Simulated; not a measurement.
The first iterations of a band of CH$_{7}$NSi$_{2}$ (11 atoms, charge 0, multiplicity 1).

These are results of UKS B3LYP-D4/def2-SVP, not measurements.

```json
{
 "movable images": "5",
 "climbing image": "yes",
 "spring": "5.0 eV/Å²",
 "optimiser": "quadratic models (default)",
 "start path": "through a guess of the saddle point",
 "force threshold": "0.03 eV/Å",
 "iteration limit": "60",
 "end points": "relaxed"
}
```

Initial state:

```xyz
11
Properties=species:S:1:pos:R:3
C -0.624 1.436 -0.340
N -0.085 0.127 -0.038
Si 0.187 -0.925 1.335
Si 0.743 -1.196 -0.832
H -1.010 1.477 -1.372
H -1.461 1.684 0.334
H 0.134 2.235 -0.237
H -1.020 -1.513 1.992
H 1.135 -0.460 2.393
H -0.039 -1.990 -1.827
H 2.106 -0.932 -1.388
```

Final state:

```xyz
11
Properties=species:S:1:pos:R:3
C -0.618 1.190 -0.076
N -0.531 -0.253 0.185
Si 0.464 -1.038 1.784
Si 0.844 -1.332 -0.500
H -1.027 1.393 -1.080
H -1.252 1.684 0.678
H 0.388 1.627 -0.014
H -1.451 -0.689 0.109
H 1.442 0.140 1.695
H 0.179 -2.355 -1.366
H 1.627 -0.424 -1.394
```

| iteration | highest image above the first end (eV) | largest band force component (eV/Å) |
| --- | --- | --- |
| 1 | 4.611 | 7.913 |
| 2 | 3.137 | 3.986 |
| 3 | 2.526 | 1.700 |
| 4 | 2.393 | 0.674 |

Does the band converge within its limit, and where does its top end?

The forces met the threshold. It ended after 13 iterations with the highest image 2.286 eV above the first end. A vibrational analysis at the climbing image gives one clearly imaginary mode, 1244i cm⁻¹: a first-order saddle point. The orbitals stay closed-shell, which can raise the energy where a bond breaks towards radicals; this wasn't checked here.

Time of the run: 4 min on 2 threads of Arm Neoverse V1, on a shared host, peak memory 0.28 GiB.
